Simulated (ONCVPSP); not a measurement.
**Before and after: ONCV potential for curium**

- Element: Cm (Z = 96)
- Generator: ONCVPSP 4.0.1
- Type: optimised norm-conserving Vanderbilt (ONCV)
- Functional: LDA (Perdew-Wang 92)
- Relativity: scalar-relativistic
- Frozen core: [Xe] 4f14 5d10
- Valence charge: 18
- Reference configuration: 5f7 6s2 6p6 6d2 7s1
- Partial waves: 6s+7s: rc 2.05 bohr, ncon 4, nbas 8, qcut 5.1 1/bohr, 2 projectors; 6p: rc 2.20 bohr, ncon 4, nbas 8, qcut 6.6 1/bohr, 2 projectors, debl 2 Ha; 6d: rc 2.55 bohr, ncon 4, nbas 8, qcut 3.6 1/bohr, 1 projector; 5f: rc 1.55 bohr, ncon 4, nbas 8, qcut 9.7 1/bohr, 2 projectors, debl 0.5 Ha
- Local potential: polynomial inside 1.05 bohr (lpopt 5, dvloc0 0 Ha)
- Core correction: Teter function, fcfact 5, rcfact 1.6

Change: functional BLYP.

Cutoffs: the cutoffs (Ha) at which the residual kinetic energy of the hardest occupied pseudo-wave falls to 1 and 0.1 mHa per electron; they do not see the model core or the augmentation charge, which bear on the density cutoff. Errors are all-electron minus pseudo energies relative to the spin-unpolarised reference configuration.

Task: Predict the effect on cutoff, ghosts and configuration errors.

Result: The potential gets neither clearly harder nor softer (42 Ha and 50 Ha → 42 Ha and 50 Ha); both files keep a bound ghost (d, p, s); the number of tests with a reliable result goes from 3 to 2.

| quantity | base | changed |
| --- | --- | --- |
| cutoff, loose | 42 Ha | 42 Ha |
| cutoff, tight | 50 Ha | 50 Ha |
| loose cutoff by channel | s 11 Ha, p 14 Ha, d 5.3 Ha, f 42 Ha | s 11 Ha, p 14 Ha, d 5.3 Ha, f 42 Ha |
| bound ghosts | s, p, d | s, p, d |
| GHOST(+) flags under 300 eV | none | none |
| tests with a reliable result | 3 of 4 | 2 of 4 |
| error for 5f7 6s2 6p6 6d1 7s2, meV [ΔE -2.59 → -2.60 eV] | -2.7 | -3.2 |
| error for 5f7 6s2 6p6 6d1 7s1, meV [ΔE 4.78 → 4.48 eV] | -4.3 | -4.9 |
| s: phases at 2.08 bohr within 0.05 rad from the reference energy up to (Ha; the scan ends near 5) | to the end of the scan | to the end of the scan |
| p: phases at 2.23 bohr within 0.05 rad from the reference energy up to (Ha; the scan ends near 5) | to the end of the scan | to the end of the scan |
| d: phases at 2.59 bohr within 0.05 rad from the reference energy up to (Ha; the scan ends near 5) | to the end of the scan | to the end of the scan |
| f: phases at 1.57 bohr within 0.05 rad from the reference energy up to (Ha; the scan ends near 5) | 3.5 | 3.5 |
| rms error of d²Exc/dni dnj with the model core, mHa | 1.65 | 1.90 |

 A true bound ghost makes a file unfit for plane-wave use even where its test errors are small: the radial tests pick states by their node count and pass the ghost by.

Time and hardware: of two timed runs behind this, the shorter took 11 s of wall time and the longer 12 s, on one thread (processor not recorded).
